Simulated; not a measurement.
Cs I, configuration [Kr] 4d10 5s2 5p4 6s1 5d2 (not the ground configuration).

Method: Dirac Kohn-Sham, RPBE, spin-unpolarised, spherical densities, finite nucleus; open shells fill j = l - 1/2 first; Fermi nuclear charge, rms radius 4.8041 fm; computed with a radial shooting solver on a logarithmic mesh with Libxc functionals.

Energy parts (eV):
part                      energy
total                 -211957.84
kinetic                225705.95
electron-nucleus      -515073.57
Hartree                 82654.16
exchange-correlation    -5244.38

Orbitals (lengths in bohr, moments of r in powers of bohr):
orbital,occ.,eigenvalue (eV),<r^2>,small-component weight
1s1/2,2,-35777.17,0.0009250,4.12e-02
2s1/2,2,-5615.584,0.01477,8.86e-03
2p1/2,2,-5282.967,0.01089,8.90e-03
2p3/2,4,-4930.727,0.01216,8.41e-03
3s1/2,2,-1172.706,0.1020,2.66e-03
3p1/2,2,-1033.822,0.09684,2.60e-03
3p3/2,4,-966.3051,0.1047,2.47e-03
3d3/2,4,-722.4859,0.08707,2.35e-03
3d5/2,6,-708.1527,0.08932,2.31e-03
4s1/2,2,-226.4996,0.5446,7.88e-04
4p1/2,2,-176.6511,0.5905,7.24e-04
4p3/2,4,-162.8898,0.6359,6.83e-04
4d3/2,4,-81.8206,0.7988,5.43e-04
4d5/2,6,-79.5297,0.8185,5.32e-04
5s1/2,2,-31.3837,3.266,1.61e-04
5p1/2,2,-18.7979,4.284,1.24e-04
5p3/2,2,-16.9936,4.665,1.15e-04
6s1/2,1,-3.0008,27.26,2.03e-05
5d3/2,2,-2.0277,15.56,4.00e-05
5d5/2,0,-1.9157,16.30,3.83e-05
6p1/2,0,-1.1811,50.66,1.05e-05
6p3/2,0,-1.0628,55.42,9.56e-06

The highest occupied level is 5d3/2 at -2.028 eV. The electron density at the nucleus is 2.964e+05 e/bohr^3.

Time and hardware: the run behind this took 0.22 s of wall time on one thread of Arm Neoverse N1. The host was shared with other jobs, which can slow a run.
